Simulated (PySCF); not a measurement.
C₂H₅AsF₂.
Bonds: F1–C2, C2–F3, C2–C4, C4–As5. Hydrogens: H6 on C2; H7, H8 on C4; H9, H10 on As5.

Torsions of this conformer, `[F:1][CH:2]([F:3])[CH2:4][AsH2:5]`: F1–C2–C4–As5 -58°, H–As5–C4–C2 82°, H–As5–C4–C2 174°.

The closed-shell ground state was solved at several levels (PySCF, density fitting, gas phase). Isolated species at its PBE0-D3(BJ)/def2-SVP geometry (one conformer only). The calculation is non-relativistic and has no spin–orbit coupling, an omission that weighs most on arsenic.

```json
{"level": "HF/pcSseg-2", "basis functions": "277", "HOMO (eV)": "-10.08", "LUMO (eV)": "2.44", "gap (eV)": "12.52", "dipole (D)": "2.77"}
{"level": "PBE0/pcSseg-1", "basis functions": "134", "HOMO (eV)": "-7.55", "LUMO (eV)": "0.42", "gap (eV)": "7.97", "dipole (D)": "2.54"}
{"level": "B3LYP/pcJ-1 (pcSseg-1 on As)", "basis functions": "199", "HOMO (eV)": "-7.35", "LUMO (eV)": "0.18", "gap (eV)": "7.53", "dipole (D)": "2.46"}
```

(1) What might wB97X-D/def2-SVPD (164 basis functions) give for the same quantities?

(2) Over all these levels, which gives the widest orbital gap and which the narrowest?

(3) How far do the dipole and the HOMO energy spread over the levels?

Answers

(1) HOMO -9.35 eV, LUMO 1.83 eV, gap 11.18 eV, dipole 2.53 D.

(2) HF/pcSseg-2 (Hartree–Fock, all exact exchange) has the widest, 12.52 eV, and B3LYP/pcJ-1 (pcSseg-1 on As) (global hybrid, 20 % exact exchange) the narrowest, 7.53 eV. Functional and basis both differ between the two, so the spread mixes both effects.

(3) The dipole runs from 2.46 to 2.77 D (mean 2.58 D) and the HOMO from -10.08 to -7.35 eV.

Cost: 4 timed runs behind this (inputs of 10 atoms) took 20 to 50 s of wall time each, on one thread (processor not recorded). Of these: PBE0/pcSseg-1 NMR shielding, 20 s; HF/pcSseg-2 NMR shielding, 27 s; TDDFT wB97X-D/def2-SVPD, 50 s. This isn't a like-for-like benchmark.
